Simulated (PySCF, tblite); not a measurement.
Isomers of C4H6F3P, one GFN2-xTB conformer each. Single-point energies are computed at PBE0/pcSseg-1 (PySCF, gas phase, no added dispersion term), electronic only.

| SMILES | GFN2-xTB relative energy (kcal/mol) |
| --- | --- |
| [H]/P=C(\CC)C(F)(F)F | 5.6 |
| C/C=P/CC(F)(F)F | 8.8 |
| CCPC(F)=C(F)F | 19.6 |
| CC(C)=PC(F)(F)F | 10.0 |
| CC/C=P\C(F)(F)F | 14.5 |
| CP(C)C(F)=C(F)F | 17.4 |
| FC(F)(F)P1CCC1 | 0.0 |

Conformers: `[H]/[P:4]=[C:3](\[CH2:2][CH3:1])[C:5]([F:6])([F:7])[F:8]` with C1–C2–C3–P4 90°; `[CH3:1]/[CH:2]=[P:3]/[CH2:4][C:5]([F:6])([F:7])[F:8]` with C2–P3–C4–C5 86°; `[CH3:1][CH2:2][PH:3][C:4]([F:5])=[C:6]([F:7])[F:8]` with C1–C2–P3–C4 52°, C2–P3–C4–F5 -111°; `[CH3:1][CH2:2]/[CH:3]=[P:4]\[C:5]([F:6])([F:7])[F:8]` with C1–C2–C3–P4 -112°; `[CH3:1][P:2]([CH3:3])[C:4]([F:5])=[C:6]([F:7])[F:8]` with C1–P2–C4–F5 50°; `[F:1][C:2]([F:3])([F:4])[P:5]1[CH2:6][CH2:7][CH2:8]1` with C2–P5–C6–C7 87°, P5–C6–C7–C8 9°, C6–C7–C8–P5 -9°, C2–P5–C8–C7 -87°.

Question: What does PBE0/pcSseg-1 give for the same structures?

Answer: 
```csv
SMILES,PBE0/pcSseg-1 E (Eh),PBE0/pcSseg-1 (kcal/mol),GFN2-xTB (kcal/mol),point group
C/C=P/CC(F)(F)F,-796.25308,0.0,8.8,C1
FC(F)(F)P1CCC1,-796.25010,1.9,0.0,Cs
[H]/P=C(\CC)C(F)(F)F,-796.24545,4.8,5.6,C1
CC(C)=PC(F)(F)F,-796.24319,6.2,10.0,–
CC/C=P\C(F)(F)F,-796.23868,9.0,14.5,C1
CP(C)C(F)=C(F)F,-796.22234,19.3,17.4,Cs
CCPC(F)=C(F)F,-796.20919,27.5,19.6,C1
```

GFN2-xTB puts FC(F)(F)P1CCC1 lowest instead; measured from each level's own lowest isomer, the values differ by up to 8.8 kcal/mol (C/C=P/CC(F)(F)F: 8.8 against 0.0). As drawn, the highest has a C=C bond outside aromatic rings, which the lowest lacks. Neighbours under 2.5 kcal/mol apart (C/C=P/CC(F)(F)F and FC(F)(F)P1CCC1; [H]/P=C(\CC)C(F)(F)F and CC(C)=PC(F)(F)F) can change places with a better method, another conformer or zero-point energy.

Question: Which frontier levels, dipoles and rotational constants go with these structures?

Answer: 
```
              SMILES  HOMO (eV, PBE0/pcSseg-1)  LUMO (eV)  dipole (D)       A, B, C (MHz)
     C/C=P/CC(F)(F)F                     -7.41      -1.70        2.61  3513, 938.4, 873.4
      FC(F)(F)P1CCC1                     -7.38       0.03        2.65    2870, 1350, 1342
[H]/P=C(\CC)C(F)(F)F                     -7.99      -2.42        2.94    1899, 1605, 1090
     CC(C)=PC(F)(F)F                     -7.39      -1.94        3.34    3051, 1169, 1004
     CC/C=P\C(F)(F)F                     -7.84      -2.10        2.80    2677, 1172, 1005
     CP(C)C(F)=C(F)F                     -7.31       0.08        1.82   2711, 1082, 966.9
       CCPC(F)=C(F)F                     -6.93      -0.15        2.07    2237, 1147, 1039
```

Question: What happens when harmonic zero-point energies from GFN2-xTB frequencies are added?

Answer: 
```
              SMILES  ZPE (kcal/mol)  electronic (kcal/mol)  with ZPE (kcal/mol)
     C/C=P/CC(F)(F)F            58.9                    0.0                  0.0
      FC(F)(F)P1CCC1            60.1                    1.9                  3.1
[H]/P=C(\CC)C(F)(F)F            58.8                    4.8                  4.7
     CC(C)=PC(F)(F)F            59.1                    6.2                  6.4
     CC/C=P\C(F)(F)F            59.7                    9.0                  9.8
     CP(C)C(F)=C(F)F            57.9                   19.3                 18.3
       CCPC(F)=C(F)F            58.0                   27.5                 26.7
```

The zero-point energies span 2.2 kcal/mol. The order is unchanged.

Wall times with 14 atoms in the input, where recorded: PBE0/pcSseg-1 NMR shielding in PySCF (7 runs), 22 to 67 s each. They ran on one thread of Arm Neoverse V1 or Arm Neoverse V2 (where recorded). The times give a sense of scale. Some hosts were shared, so the times are rough.
